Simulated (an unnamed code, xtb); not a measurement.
Breaking the Cd1–H2 bond in CdH2Se (SMILES [SeH][CdH]) (multiplicity 1 held, fragments rigid). Energies count from the point at 1.673 Å.
Geometry at that point (charge 0, multiplicity 1):
| atom | x (Å) | y (Å) | z (Å) |
|---|---|---|---|
| Cd | -0.5778 | -0.4349 | -0.7165 |
| H | -1.5269 | -1.1554 | -1.8906 |
| Se | 0.8327 | 0.6655 | 1.0152 |
| H | 0.9514 | -0.5964 | 1.7664 |

Restricted levels (R-, RO-) in cc, def2 and unpolarised 6-31G sets keep to the state of the molecule at rest. U- levels take the lowest unrestricted solution at each point, which mixes spins at long bonds. Active spaces are followed from a long bond inwards. Curves can end on different states.

Cores are frozen in the correlated methods. Filled d and f shells under p-block atoms count as core.

The values were computed with the unnamed code (Gaussian basis) for Hartree–Fock, density functionals and correlated methods; xtb for the GFN methods. Values without a source in brackets are computed. In def2 rows elements past Kr take small-core potentials, without spin–orbit coupling. The GFN methods have no spin term and hold the electronic entropy of 300 K.

```
level                                 energy at R = 5.353 Å (kcal/mol)
------------------------------------  --------------------------------
GFN2-xTB                                                         83.23
U-HF/def2-SVP                                                    50.19
R-MP2/def2-SVP                                                   99.82
U-MP2/def2-SVP                                                   65.00
R-CCSD/def2-SVP                                                  77.57
U-CCSD/def2-SVP                                                  67.09
CASSCF(2,2)/def2-SVP                                                 ?
SC-NEVPT2 on CASSCF(2,2)/def2-SVP                                65.43
FIC-MRCISD+Q on CASSCF(2,2)/def2-SVP                             68.34
```

At this long bond R-CCSD, and R-MP2 still more, ends too high, which is a failure of these methods on a closed-shell reference and not the bond's true energy.

### Question
Some entries are withheld; supply them.

### Answer

- CASSCF(2,2)/def2-SVP, energy at R = 5.353 Å (kcal/mol): 61.17

Doubts at one or more of the structures used: a spin-contaminated determinant (U-HF/def2-SVP, U-MP2/def2-SVP, U-CCSD/def2-SVP); a restricted determinant that unrestricted orbitals would lower (R-MP2/def2-SVP, R-CCSD/def2-SVP); other coupled-cluster roots lie near (R-CCSD/def2-SVP); T1 above 0.05 (R-CCSD/def2-SVP).

The unnamed code is a first-principles code.
